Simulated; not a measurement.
Values are calculated unless marked as measured or tabulated.
All-electron atom: Fr4+ in [Xe] 4f14 5d9 6s2 6p3 5f1 (not the ground configuration).

Level of theory: scalar-relativistic Kohn-Sham, r2SCAN, spin-unpolarised, spherical densities, finite nucleus; meta-GGA in the generalised Kohn-Sham scheme; Fermi nuclear charge, rms radius 5.6951 fm (a radial shooting solver on a logarithmic mesh with Libxc functionals).

Energy parts (eV):
| part | energy |
|---|---|
| total | -659737.28 |
| kinetic | 758977.02 |
| electron-nucleus | -1652824.16 |
| Hartree | 245717.18 |
| exchange-correlation | -11607.32 |

Orbitals (lengths in bohr, moments of r in powers of bohr; r(max) is where P^2 peaks):
| orbital | occ. | eigenvalue (eV) | <r> | <r^4> | r(max) |
|---|---|---|---|---|---|
| 1s | 2 | -101477.0 | 0.01480 | 2.627e-07 | 0.008953 |
| 2s | 2 | -18637.84 | 0.06221 | 0.00003692 | 0.05251 |
| 2p | 6 | -15765.39 | 0.05719 | 0.00003198 | 0.04426 |
| 3s | 2 | -4646.814 | 0.1603 | 0.001308 | 0.1482 |
| 3p | 6 | -3834.028 | 0.1634 | 0.001506 | 0.1496 |
| 3d | 10 | -3064.785 | 0.1484 | 0.001160 | 0.1222 |
| 4s | 2 | -1168.123 | 0.3500 | 0.02737 | 0.3316 |
| 4p | 6 | -901.0055 | 0.3746 | 0.03718 | 0.3516 |
| 4d | 10 | -609.6980 | 0.3910 | 0.04820 | 0.3560 |
| 4f | 14 | -294.0126 | 0.3968 | 0.06389 | 0.3149 |
| 5s | 2 | -271.4228 | 0.7497 | 0.5568 | 0.7040 |
| 5p | 6 | -192.1335 | 0.8436 | 0.9202 | 0.7806 |
| 5d | 9 | -103.2400 | 1.015 | 2.122 | 0.8997 |
| 5f | 1 | -28.2735 | 1.771 | 25.95 | 1.361 |
| 6s | 2 | -68.5910 | 1.666 | 13.47 | 1.539 |
| 6p | 3 | -49.0157 | 1.974 | 26.76 | 1.810 |
| 6d | 0 | -28.0836 | 2.654 | 91.28 | 2.382 |
| 7s | 0 | -25.8221 | 3.432 | 233.5 | 3.308 |

The highest occupied level is 5f at -28.274 eV. The electron density at the nucleus is 4.457e+06 e/bohr^3 (large components only).

Cost: the calculation behind this needed 0.17 s of wall time on one thread (processor not recorded).
